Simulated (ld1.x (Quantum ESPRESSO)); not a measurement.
Pseudopotential generation for nitrogen (N): ultrasoft, PBE, scalar-relativistic.

* Element: nitrogen (N)
* Generator: ld1.x (Quantum ESPRESSO) 7.5
* Type: ultrasoft
* Functional: PBE
* Relativity: scalar-relativistic
* Frozen core: [He]
* Valence charge: 5
* Reference configuration: 2s2 2p3
* Partial waves: 2s (bound): rcut 0.80, rcutus 1.05 bohr; 2s channel at -0.8 Ry: rcut 0.80, rcutus 1.05 bohr; 2p (bound): rcut 2.25, rcutus 2.70 bohr; 2p channel at 0.3 Ry: rcut 2.25, rcutus 2.70 bohr; 3d channel at 0.35 Ry: rcut 2.80, rcutus 3.20 bohr; 3d channel at 1.7 Ry: rcut 2.80, rcutus 3.20 bohr
* Local potential: all-electron potential smoothed inside 2.15 bohr (lloc = -1)
* Core correction: Bessel-smoothed model core inside 1.05 bohr
* Augmentation charge: built from norm-conserving waves at rcut, not smoothed further

All-electron outer shells of the reference configuration (PBE, scalar-relativistic, ld1.x):

```json
{"shell": "1s", "level (eV)": "-384.72", "outermost node (bohr)": "–", "outermost maximum (bohr)": "0.15"}
{"shell": "2s", "level (eV)": "-18.58", "outermost node (bohr)": "0.32", "outermost maximum (bohr)": "1.02"}
{"shell": "2p", "level (eV)": "-7.09", "outermost node (bohr)": "–", "outermost maximum (bohr)": "0.98"}
```

Results:

```json
{
  "Configuration tests": "1 of 7 tests not solved or not reliable; not counted: 2s2 2p1 (solver errors, printed error -105 eV)",
  "Lowest eigenvalue of the overlap operator": "-0.35 (s channel); it is negative, so in a basis up to 400 Ry S is not positive definite and the file is unfit for use"
}
```

A Bessel basis up to 400 Ry misses an occupied level by 0.19 Ry, so cutoffs and ghosts were not judged. Its overlap operator is not positive definite in a basis up to 400 Ry (lowest eigenvalue s -0.35), so the file is unfit for use: the generalised eigenproblem breaks down once the basis is large enough, and its test numbers describe a broken file.

Generation and tests took about 3.8 s on one core of a shared server CPU.
